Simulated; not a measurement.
C6H8CuN3⁺, that is Cu(IMe)(CN) with one electron fewer. Total charge 1; doublet. Geometry PBE-D4/def2-SVP, that of the neutral singlet; atoms count from 1.

```xyz
18

Cu    0.196    0.109   -2.087
C     0.018    0.013   -0.203
N    -0.758   -0.848    0.527
C    -1.605   -1.867   -0.074
C    -0.626   -0.620    1.888
C     0.260    0.417    2.025
N     0.638    0.785    0.743
C     1.571    1.853    0.420
H    -1.291   -2.879    0.252
H    -2.666   -1.706    0.202
H    -1.498   -1.789   -1.172
H    -1.165   -1.205    2.640
H     0.645    0.914    2.921
H     1.668    1.894   -0.682
H     1.194    2.828    0.788
H     2.566    1.653    0.866
C     0.372    0.197   -3.941
N     0.483    0.250   -5.113
```

(1) Estimate the Mulliken populations from the PBE0/def2-TZVP orbitals of the program.

(2) Where does the spin sit?

(3) And the Mayer bond orders between heavy atoms (over 0.3)?

Answers

(1) 
```json
{"atom": "Cu1", "charge (e)": "0.16", "spin (α − β)": "1.03", "d electrons": "9.36"}
{"atom": "C2", "charge (e)": "0.26", "spin (α − β)": "-0.05", "d electrons": "–"}
{"atom": "N3", "charge (e)": "0.02", "spin (α − β)": "0.00", "d electrons": "–"}
{"atom": "C4", "charge (e)": "-0.32", "spin (α − β)": "0.00", "d electrons": "–"}
{"atom": "C5", "charge (e)": "-0.09", "spin (α − β)": "0.00", "d electrons": "–"}
{"atom": "C6", "charge (e)": "-0.09", "spin (α − β)": "0.00", "d electrons": "–"}
{"atom": "N7", "charge (e)": "0.02", "spin (α − β)": "0.00", "d electrons": "–"}
{"atom": "C8", "charge (e)": "-0.32", "spin (α − β)": "0.00", "d electrons": "–"}
{"atom": "H9", "charge (e)": "0.20", "spin (α − β)": "0.00", "d electrons": "–"}
{"atom": "H10", "charge (e)": "0.20", "spin (α − β)": "0.00", "d electrons": "–"}
{"atom": "H11", "charge (e)": "0.13", "spin (α − β)": "0.00", "d electrons": "–"}
{"atom": "H12", "charge (e)": "0.21", "spin (α − β)": "0.00", "d electrons": "–"}
{"atom": "H13", "charge (e)": "0.21", "spin (α − β)": "0.00", "d electrons": "–"}
{"atom": "H14", "charge (e)": "0.13", "spin (α − β)": "0.00", "d electrons": "–"}
{"atom": "H15", "charge (e)": "0.20", "spin (α − β)": "0.00", "d electrons": "–"}
{"atom": "H16", "charge (e)": "0.20", "spin (α − β)": "0.00", "d electrons": "–"}
{"atom": "C17", "charge (e)": "-0.13", "spin (α − β)": "-0.01", "d electrons": "–"}
{"atom": "N18", "charge (e)": "0.01", "spin (α − β)": "0.03", "d electrons": "–"}
```
Mulliken values depend strongly on the basis.

(2) Summed by element: Cu 1.03, C -0.05, N 0.02, H 0.00, of 1 unpaired in all. Largest on single atoms: Cu1 1.03, C2 -0.05, N18 0.03.

(3) Cu1–C2 0.72 (1.90 Å); Cu1–C17 0.74 (1.86 Å); C2–N3 1.30 (1.37 Å); C2–N7 1.30 (1.37 Å); N3–C4 0.91 (1.45 Å); N3–C5 1.17 (1.39 Å); C5–C6 1.62 (1.37 Å); C6–N7 1.17 (1.39 Å); N7–C8 0.91 (1.45 Å); C17–N18 2.90 (1.18 Å).
